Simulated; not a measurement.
A short molecular-dynamics run on mer-FeBr3(NCMe)3 (C₆H₉Br₃FeN₃).

```yaml
crystal:
  periodic: [false, false, false]
  atoms:
    - {symbol: Fe, position_ang: [0.845996, -0.003227, 0.000187]}
    - {symbol: Br, position_ang: [0.594674, -0.013047, 2.412789]}
    - {symbol: Br, position_ang: [0.655913, 0.008519, -2.416112]}
    - {symbol: Br, position_ang: [3.221433, -0.011904, 0.032116]}
    - {symbol: N, position_ang: [-1.090925, 0.003708, -0.018897]}
    - {symbol: C, position_ang: [-2.256806, 0.008056, -0.019642]}
    - {symbol: C, position_ang: [-3.707356, 0.014250, -0.008504]}
    - {symbol: H, position_ang: [-4.082703, 0.051070, 1.034287]}
    - {symbol: H, position_ang: [-4.100919, -0.900698, -0.495293]}
    - {symbol: H, position_ang: [-4.094076, 0.896784, -0.556764]}
    - {symbol: N, position_ang: [0.918585, 1.853712, 0.010321]}
    - {symbol: C, position_ang: [1.037477, 3.013984, 0.018814]}
    - {symbol: C, position_ang: [1.239420, 4.450756, 0.030818]}
    - {symbol: H, position_ang: [2.325512, 4.674582, 0.071981]}
    - {symbol: H, position_ang: [0.754516, 4.906937, 0.917427]}
    - {symbol: H, position_ang: [0.821706, 4.912075, -0.886777]}
    - {symbol: N, position_ang: [0.905114, -1.860609, -0.008321]}
    - {symbol: C, position_ang: [1.015130, -3.021766, -0.014834]}
    - {symbol: C, position_ang: [1.205727, -4.460093, -0.024074]}
    - {symbol: H, position_ang: [2.289469, -4.693372, 0.025673]}
    - {symbol: H, position_ang: [0.795031, -4.902406, -0.954190]}
    - {symbol: H, position_ang: [0.707070, -4.927322, 0.848974]}
basis:
  gaussian: {orbitals: "6-31G*"}
magnetization: {spin_polarized: true, initial_magnetization: 1}
hamiltonian: {xc: {name: BLYP}}
md: {timestep: 0.5 fs, n_steps: 25, ensemble: nvt_langevin, temperature: 500, initial_velocities: maxwell_boltzmann, friction: 0.01, seed: 525}
scf: {omitted_lower_state_checks: [starts]}
```

```sh
$ dft run in.yaml --threads 2 --pin off --events-out ev --progress --plain --max-ram 22528MiB --backend cuda --devices 0, --max-vram 18GiB
```

```csv
step,time (fs),potential energy (eV),kinetic (eV),T (K)
0,0.0,-255340.1897,1.3572,477
1,0.5,-255340.1687,1.4023,493
2,1.0,-255340.1119,1.3359,470
3,1.5,-255340.0283,1.2839,451
4,2.0,-255339.9303,1.1246,395
5,2.5,-255339.8334,0.9717,342
6,3.0,-255339.7527,0.8677,305
7,3.5,-255339.7003,0.8094,285
8,4.0,-255339.6764,0.7497,264
9,4.5,-255339.6707,0.7384,260
10,5.0,-255339.6743,0.7464,262
11,5.5,-255339.6769,0.7517,264
12,6.0,-255339.6695,0.7386,260
13,6.5,-255339.6527,0.6672,235
14,7.0,-255339.6297,0.6640,233
15,7.5,-255339.6036,0.6204,218
16,8.0,-255339.5827,0.5955,209
17,8.5,-255339.5725,0.5686,200
18,9.0,-255339.5814,0.5755,202
19,9.5,-255339.6115,0.6464,227
20,10.0,-255339.6568,0.6903,243
21,10.5,-255339.7120,0.7541,265
22,11.0,-255339.7679,0.8619,303
23,11.5,-255339.8105,0.8829,310
24,12.0,-255339.8301,0.9404,331
25,12.5,-255339.8273,0.9465,333
```

Velocities are drawn at the set temperature; a run this short doesn't reach equilibrium. Under Langevin dynamics the printed temperature counts 3N degrees of freedom, so it starts below the set value.

The 6-31G sets use Cartesian d functions.

Frames (Å, forces in eV/Å):

```xyz
22
time=0.0 fs
Fe    0.846   -0.003    0.000   -0.134    0.000    0.002
Br    0.595   -0.013    2.413   -0.047   -0.003    0.471
Br    0.656    0.009   -2.416   -0.039    0.003   -0.472
Br    3.221   -0.012    0.032    0.447   -0.002    0.005
N    -1.091    0.004   -0.019   -0.038    0.000   -0.003
C    -2.257    0.008   -0.020    0.165    0.001    0.001
C    -3.707    0.014   -0.009   -0.518    0.001    0.001
H    -4.083    0.051    1.034    0.057   -0.006   -0.179
H    -4.101   -0.901   -0.495    0.054    0.154    0.082
H    -4.094    0.897   -0.557    0.055   -0.148    0.093
N     0.919    1.854    0.010   -0.014    0.151    0.000
C     1.037    3.014    0.019   -0.036   -0.182   -0.001
C     1.239    4.451    0.031    0.118    0.488    0.005
H     2.326    4.675    0.072   -0.198   -0.032   -0.008
H     0.755    4.907    0.917    0.071   -0.069   -0.163
H     0.822    4.912   -0.887    0.059   -0.068    0.167
N     0.905   -1.861   -0.008   -0.016   -0.151   -0.002
C     1.015   -3.022   -0.015   -0.035    0.183    0.003
C     1.206   -4.460   -0.024    0.114   -0.490   -0.004
H     2.289   -4.693    0.026   -0.198    0.034   -0.009
H     0.795   -4.902   -0.954    0.059    0.065    0.171
H     0.707   -4.927    0.849    0.073    0.071   -0.160
22
time=1.0 fs
Fe    0.849   -0.004   -0.003   -0.213   -0.126    0.078
Br    0.593   -0.012    2.412   -0.040   -0.005    0.473
Br    0.657    0.009   -2.414   -0.041   -0.005   -0.504
Br    3.221   -0.015    0.035    0.472   -0.005    0.001
N    -1.092    0.008   -0.016    0.165   -0.037    0.007
C    -2.257    0.011   -0.013   -0.027    0.034   -0.191
C    -3.709    0.027   -0.005   -0.318   -0.485   -0.821
H    -4.046    0.061    1.028   -0.375    0.011    0.384
H    -4.119   -0.883   -0.520    0.263    0.343    0.431
H    -4.101    0.888   -0.572    0.087    0.116    0.168
N     0.916    1.842    0.009    0.167    1.355   -0.039
C     1.046    3.011    0.005   -0.195   -1.074    0.072
C     1.237    4.456    0.024   -0.108   -0.140    0.227
H     2.305    4.680    0.033    0.390    0.094    0.202
H     0.741    4.906    0.903    0.111   -0.020   -0.067
H     0.837    4.901   -0.884   -0.334    0.214   -0.406
N     0.907   -1.863   -0.006    0.053   -1.125   -0.056
C     1.011   -3.034   -0.019   -0.160    1.848    0.186
C     1.210   -4.450   -0.022    0.100   -1.508   -0.303
H     2.310   -4.690   -0.001   -0.707    0.076    0.057
H     0.764   -4.886   -0.951    0.327    0.136    0.285
H     0.684   -4.953    0.827    0.384    0.305   -0.185
22
time=2.5 fs
Fe    0.854   -0.004   -0.007   -0.341   -0.333    0.186
Br    0.590   -0.011    2.411   -0.029   -0.009    0.473
Br    0.658    0.010   -2.410   -0.044   -0.018   -0.548
Br    3.220   -0.019    0.040    0.508   -0.008   -0.005
N    -1.094    0.015   -0.012    0.409   -0.085    0.014
C    -2.257    0.016   -0.004   -0.224    0.068   -0.458
C    -3.709    0.045    0.001   -0.057   -0.879   -1.912
H    -3.996    0.082    1.023   -0.930    0.043    1.198
H    -4.142   -0.853   -0.544    0.473    0.412    0.806
H    -4.110    0.881   -0.592    0.157    0.394    0.304
N     0.913    1.826    0.006    0.394    2.537   -0.117
C     1.058    3.003   -0.015   -0.352   -1.712    0.194
C     1.234    4.461    0.013   -0.229   -1.047    0.289
H     2.283    4.691   -0.016    1.023    0.211    0.437
H     0.727    4.901    0.875    0.044    0.137    0.239
H     0.857    4.887   -0.888   -0.798    0.512   -1.065
N     0.910   -1.868   -0.002    0.099   -1.992   -0.134
C     1.007   -3.048   -0.024   -0.297    3.674    0.428
C     1.215   -4.438   -0.020   -0.114   -2.759   -0.744
H     2.324   -4.688   -0.041   -1.026    0.085    0.183
H     0.727   -4.864   -0.946    0.616    0.201    0.315
H     0.653   -4.989    0.788    0.719    0.567   -0.083
22
time=4.0 fs
Fe    0.858   -0.004   -0.011   -0.466   -0.534    0.286
Br    0.587   -0.009    2.411   -0.018   -0.014    0.467
Br    0.660    0.011   -2.408   -0.047   -0.032   -0.583
Br    3.220   -0.023    0.044    0.537   -0.010   -0.009
N    -1.096    0.021   -0.007    0.570   -0.128    0.012
C    -2.257    0.022    0.003   -0.312    0.099   -0.657
C    -3.710    0.060    0.004   -0.028   -0.725   -1.757
H    -3.963    0.112    1.037   -1.079    0.023    1.052
H    -4.154   -0.820   -0.546    0.453    0.126    0.875
H    -4.121    0.881   -0.604    0.259    0.530    0.399
N     0.910    1.814    0.003    0.533    2.947   -0.184
C     1.068    2.991   -0.033   -0.383   -1.492    0.289
C     1.234    4.467    0.003   -0.104   -1.484   -0.154
H     2.282    4.709   -0.054    0.930    0.167    0.580
H     0.715    4.896    0.856    0.017    0.229    0.422
H     0.859    4.886   -0.905   -0.863    0.445   -0.986
N     0.912   -1.878    0.000    0.051   -1.560   -0.189
C     1.005   -3.055   -0.030   -0.295    3.892    0.598
C     1.219   -4.430   -0.020   -0.323   -3.203   -0.965
H     2.317   -4.688   -0.077   -0.857    0.028    0.305
H     0.711   -4.841   -0.934    0.604    0.096   -0.012
H     0.634   -5.006    0.749    0.818    0.599    0.210
22
time=5.5 fs
Fe    0.862   -0.004   -0.015   -0.567   -0.679    0.380
Br    0.583   -0.007    2.410   -0.004   -0.022    0.461
Br    0.662    0.013   -2.406   -0.049   -0.047   -0.614
Br    3.220   -0.026    0.047    0.559   -0.012   -0.012
N    -1.095    0.027   -0.002    0.230   -0.163    0.006
C    -2.259    0.030    0.010    0.035    0.066   -0.768
C    -3.711    0.072    0.004   -0.150   -0.025   -0.301
H    -3.956    0.153    1.073   -0.841   -0.075   -0.107
H    -4.169   -0.785   -0.526    0.263   -0.432    0.633
H    -4.124    0.894   -0.606    0.342    0.523    0.434
N     0.906    1.805    0.000    0.602    2.810   -0.233
C     1.076    2.978   -0.049   -0.344   -0.768    0.349
C     1.232    4.471   -0.007    0.416   -1.231   -1.093
H     2.303    4.737   -0.078   -0.035   -0.098    0.647
H     0.705    4.896    0.842    0.045    0.205    0.441
H     0.842    4.898   -0.938   -0.503    0.021   -0.157
N     0.913   -1.888    0.001   -0.076   -0.064   -0.198
C     1.003   -3.052   -0.035   -0.123    2.521    0.694
C     1.219   -4.427   -0.021   -0.385   -2.786   -1.078
H     2.297   -4.692   -0.108   -0.385   -0.032    0.414
H     0.718   -4.815   -0.926    0.318   -0.124   -0.517
H     0.630   -5.010    0.717    0.652    0.411    0.617
22
time=6.5 fs
Fe    0.864   -0.004   -0.017   -0.632   -0.741    0.441
Br    0.581   -0.005    2.410    0.005   -0.027    0.459
Br    0.663    0.014   -2.405   -0.050   -0.054   -0.632
Br    3.219   -0.028    0.049    0.573   -0.012   -0.013
N    -1.093    0.030    0.002   -0.236   -0.172   -0.002
C    -2.262    0.035    0.014    0.515    0.026   -0.782
C    -3.712    0.080    0.002   -0.220    0.529    0.691
H    -3.963    0.183    1.095   -0.623   -0.171   -0.841
H    -4.175   -0.768   -0.505    0.082   -0.797    0.404
H    -4.122    0.908   -0.604    0.365    0.465    0.410
N     0.904    1.802   -0.001    0.593    2.320   -0.254
C     1.081    2.969   -0.058   -0.276    0.095    0.391
C     1.230    4.473   -0.015    0.580   -0.949   -1.588
H     2.317    4.754   -0.088   -0.610   -0.274    0.639
H     0.700    4.904    0.837    0.126    0.081    0.279
H     0.826    4.905   -0.967   -0.198   -0.273    0.476
N     0.914   -1.893    0.001   -0.179    1.248   -0.184
C     1.002   -3.047   -0.037    0.050    0.990    0.709
C     1.218   -4.428   -0.023   -0.661   -2.210   -1.243
H     2.276   -4.695   -0.124    0.176   -0.114    0.454
H     0.730   -4.803   -0.932    0.149   -0.200   -0.643
H     0.634   -5.008    0.704    0.470    0.241    0.829
22
time=8.0 fs
Fe    0.868   -0.004   -0.020   -0.732   -0.793    0.528
Br    0.578   -0.002    2.409    0.021   -0.033    0.458
Br    0.665    0.016   -2.403   -0.050   -0.064   -0.654
Br    3.220   -0.031    0.051    0.585   -0.010   -0.015
N    -1.091    0.032    0.007   -0.763   -0.161   -0.030
C    -2.264    0.045    0.018    1.048   -0.051   -0.711
C    -3.713    0.092    0.002   -0.274    1.029    1.568
H    -3.985    0.223    1.113   -0.331   -0.287   -1.398
H    -4.181   -0.757   -0.472   -0.095   -1.014    0.146
H    -4.111    0.933   -0.593    0.311    0.352    0.281
N     0.902    1.800   -0.003    0.503    1.140   -0.251
C     1.088    2.954   -0.071   -0.118    1.709    0.427
C     1.227    4.474   -0.027    0.469   -0.693   -1.810
H     2.324    4.776   -0.096   -0.995   -0.432    0.564
H     0.695    4.917    0.835    0.277   -0.172   -0.073
H     0.801    4.906   -1.000    0.125   -0.519    1.067
N     0.913   -1.901    0.003   -0.326    3.345   -0.151
C     0.999   -3.038   -0.038    0.310   -1.614    0.694
C     1.217   -4.434   -0.025   -1.032   -1.218   -1.734
H     2.254   -4.695   -0.139    0.908   -0.230    0.461
H     0.748   -4.792   -0.954    0.039   -0.222   -0.475
H     0.652   -5.006    0.697    0.119   -0.061    1.107
22
time=9.5 fs
Fe    0.871   -0.005   -0.023   -0.825   -0.807    0.619
Br    0.574    0.001    2.409    0.037   -0.035    0.454
Br    0.667    0.018   -2.402   -0.052   -0.072   -0.672
Br    3.221   -0.033    0.053    0.589   -0.008   -0.017
N    -1.092    0.034    0.013   -0.826   -0.139   -0.075
C    -2.266    0.057    0.021    1.117   -0.143   -0.587
C    -3.715    0.104    0.002   -0.382    1.097    1.495
H    -4.011    0.246    1.103   -0.168   -0.259   -1.262
H    -4.184   -0.768   -0.437   -0.049   -0.714    0.028
H    -4.089    0.966   -0.587    0.229    0.021    0.231
N     0.900    1.800   -0.005    0.377   -0.071   -0.224
C     1.096    2.941   -0.084    0.040    3.224    0.445
C     1.225    4.475   -0.042    0.181   -0.673   -1.457
H     2.315    4.791   -0.090   -0.909   -0.471    0.378
H     0.702    4.931    0.836    0.339   -0.438   -0.384
H     0.778    4.898   -1.012    0.271   -0.519    1.147
N     0.913   -1.904    0.004   -0.399    4.496   -0.134
C     0.998   -3.032   -0.038    0.460   -3.276    0.655
C     1.217   -4.443   -0.029   -1.085   -0.591   -1.907
H     2.253   -4.691   -0.142    1.058   -0.242    0.461
H     0.765   -4.787   -0.978   -0.008   -0.246   -0.193
H     0.670   -5.007    0.710    0.005   -0.134    0.998
22
time=11.0 fs
Fe    0.874   -0.006   -0.026   -0.904   -0.782    0.693
Br    0.571    0.003    2.408    0.049   -0.036    0.451
Br    0.667    0.020   -2.402   -0.054   -0.081   -0.691
Br    3.223   -0.034    0.056    0.584   -0.008   -0.020
N    -1.095    0.037    0.019   -0.302   -0.131   -0.128
C    -2.264    0.069    0.023    0.535   -0.224   -0.402
C    -3.717    0.116    0.005   -0.344    0.862    0.659
H    -4.039    0.260    1.066   -0.156   -0.085   -0.437
H    -4.186   -0.788   -0.397    0.103   -0.206   -0.083
H    -4.062    0.999   -0.585    0.110   -0.360    0.200
N     0.898    1.798   -0.008    0.375   -0.383   -0.224
C     1.106    2.934   -0.097    0.045    3.638    0.488
C     1.222    4.475   -0.061   -0.286   -1.062   -0.702
H     2.283    4.796   -0.078   -0.172   -0.304    0.147
H     0.712    4.938    0.825    0.228   -0.569   -0.461
H     0.764    4.873   -1.009    0.141   -0.234    0.646
N     0.911   -1.901    0.005   -0.348    4.061   -0.152
C     0.999   -3.032   -0.035    0.483   -3.286    0.607
C     1.215   -4.456   -0.038   -0.692   -0.490   -1.720
H     2.273   -4.695   -0.136    0.436   -0.088    0.462
H     0.779   -4.784   -1.012    0.028   -0.270    0.246
H     0.685   -5.009    0.740    0.140    0.037    0.423
22
time=12.5 fs
Fe    0.876   -0.008   -0.029   -0.969   -0.693    0.747
Br    0.568    0.005    2.407    0.056   -0.034    0.449
Br    0.669    0.022   -2.401   -0.056   -0.088   -0.721
Br    3.225   -0.036    0.058    0.582   -0.011   -0.022
N    -1.098    0.041    0.022    0.466   -0.145   -0.182
C    -2.260    0.081    0.022   -0.368   -0.259   -0.157
C    -3.717    0.130    0.008   -0.025    0.537   -0.135
H    -4.073    0.271    1.025   -0.180    0.159    0.588
H    -4.182   -0.803   -0.346    0.154    0.079   -0.346
H    -4.032    1.024   -0.580   -0.089   -0.521    0.028
N     0.897    1.796   -0.012    0.512    0.130   -0.269
C     1.118    2.933   -0.108   -0.099    3.037    0.600
C     1.219    4.471   -0.080   -0.614   -1.726    0.200
H     2.246    4.797   -0.059    0.837   -0.027   -0.095
H     0.726    4.940    0.801   -0.077   -0.552   -0.219
H     0.755    4.833   -0.995   -0.199    0.270   -0.323
N     0.908   -1.890    0.004   -0.126    1.620   -0.207
C     1.003   -3.039   -0.030    0.304   -1.136    0.571
C     1.213   -4.468   -0.051   -0.064   -0.666   -1.113
H     2.304   -4.702   -0.116   -0.441    0.091    0.388
H     0.796   -4.780   -1.045    0.051   -0.348    0.590
H     0.699   -5.012    0.779    0.345    0.283   -0.372
```

Hardware: 2 threads of AMD EPYC 7R13 on a shared host and a share (18 GiB) of an NVIDIA H100 80GB HBM3. Wall time 77 s, peak host memory 1.1 GiB.
